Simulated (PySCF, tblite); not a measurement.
Isomers of C5H7O2P, one GFN2-xTB conformer each. Single-point energies are computed at PBE0/pcSseg-1 (PySCF, gas phase, no added dispersion term), electronic only.

```tsv
SMILES	GFN2-xTB relative energy (kJ/mol)
C=C[P@](=O)(O)C#CC	0.0
C=C[P@]1(=O)C=C1OC	189.1
C#C[P@](=O)(O)C(=C)C	13.6
OCPc1ccoc1	39.8
OCPc1ccco1	34.0
```

Conformers: `[CH2:1]=[CH:2][P@:3](=[O:4])([OH:5])[C:6]#[C:7][CH3:8]` with C1–C2–P3–O4 -8°, C2–P3–O5–H 135°; `[CH2:1]=[CH:2][P@:3]1(=[O:4])[CH:5]=[C:6]1[O:7][CH3:8]` with C1–C2–P3–O4 -1°, C5–C6–O7–C8 174°; `[CH:1]#[C:2][P@:3](=[O:4])([OH:5])[C:6](=[CH2:7])[CH3:8]` with C2–P3–O5–H 110°, C2–P3–C6–C7 -3°; `[OH:1][CH2:2][PH:3][c:4]1[cH:5][cH:6][o:7][cH:8]1` with H–O1–C2–P3 59°, O1–C2–P3–C4 -55°, C2–P3–C4–C5 -86°; `[OH:1][CH2:2][PH:3][c:4]1[cH:5][cH:6][cH:7][o:8]1` with H–O1–C2–P3 -59°, O1–C2–P3–C4 56°, C2–P3–C4–C5 -89°.

Task: What does PBE0/pcSseg-1 give for the same structures?

Result: 
```
              SMILES  PBE0/pcSseg-1 E (Eh)  PBE0/pcSseg-1 (kJ/mol)  GFN2-xTB (kJ/mol)  point group
  C=C[P@](=O)(O)C#CC            -685.93167                     0.0                0.0           C1
          OCPc1ccco1            -685.93016                     4.0               34.0           C1
          OCPc1ccoc1            -685.93012                     4.1               39.8           C1
C#C[P@](=O)(O)C(=C)C            -685.92171                    26.1               13.6           C1
  C=C[P@]1(=O)C=C1OC            -685.87315                   153.7              189.1           C1
```

Both levels put the same isomer lowest; measured from each level's own lowest isomer, the values differ by up to 35.7 kJ/mol (OCPc1ccoc1: 39.8 against 4.1). As drawn, the lowest has a C≡C bond and an O–H bond, which the highest lacks; the highest has a three-membered ring, which the lowest lacks. Neighbours about 10 kJ/mol apart or less (C=C[P@](=O)(O)C#CC and OCPc1ccco1; OCPc1ccco1 and OCPc1ccoc1) can change places with a better method, another conformer or zero-point energy.

Task: Which frontier levels, dipoles and rotational constants go with these structures?

Result: 
```json
{"SMILES": "C=C[P@](=O)(O)C#CC", "HOMO (eV, PBE0/pcSseg-1)": "-7.92", "LUMO (eV)": "-0.92", "dipole (D)": "3.24", "A, B, C (MHz)": "2703, 1021, 898.3"}
{"SMILES": "OCPc1ccco1", "HOMO (eV, PBE0/pcSseg-1)": "-6.54", "LUMO (eV)": "-0.38", "dipole (D)": "1.71", "A, B, C (MHz)": "3306, 1189, 1063"}
{"SMILES": "OCPc1ccoc1", "HOMO (eV, PBE0/pcSseg-1)": "-6.67", "LUMO (eV)": "-0.20", "dipole (D)": "1.43", "A, B, C (MHz)": "3306, 1140, 1042"}
{"SMILES": "C#C[P@](=O)(O)C(=C)C", "HOMO (eV, PBE0/pcSseg-1)": "-8.04", "LUMO (eV)": "-0.83", "dipole (D)": "2.63", "A, B, C (MHz)": "2394, 1545, 1178"}
{"SMILES": "C=C[P@]1(=O)C=C1OC", "HOMO (eV, PBE0/pcSseg-1)": "-7.29", "LUMO (eV)": "-1.14", "dipole (D)": "3.73", "A, B, C (MHz)": "2900, 1148, 1067"}
```

Task: What happens when harmonic zero-point energies from GFN2-xTB frequencies are added?

Result: 
```tsv
SMILES	ZPE (kJ/mol)	electronic (kJ/mol)	with ZPE (kJ/mol)
C=C[P@](=O)(O)C#CC	278.2	0.0	0.0
OCPc1ccco1	285.9	4.0	11.7
OCPc1ccoc1	285.7	4.1	11.6
C#C[P@](=O)(O)C(=C)C	278.2	26.1	26.2
C=C[P@]1(=O)C=C1OC	281.3	153.7	156.8
```

The zero-point energies span 7.7 kJ/mol. The lowest isomer stays, but the order above it changes.

Wall time of runs with 15 atoms in the input, where recorded: PBE0/pcSseg-1 NMR shielding in PySCF (5 runs), 23 to 63 s each. They ran on one thread of Arm Neoverse V1 (where recorded). Some hosts were shared with other jobs, which can slow a run.
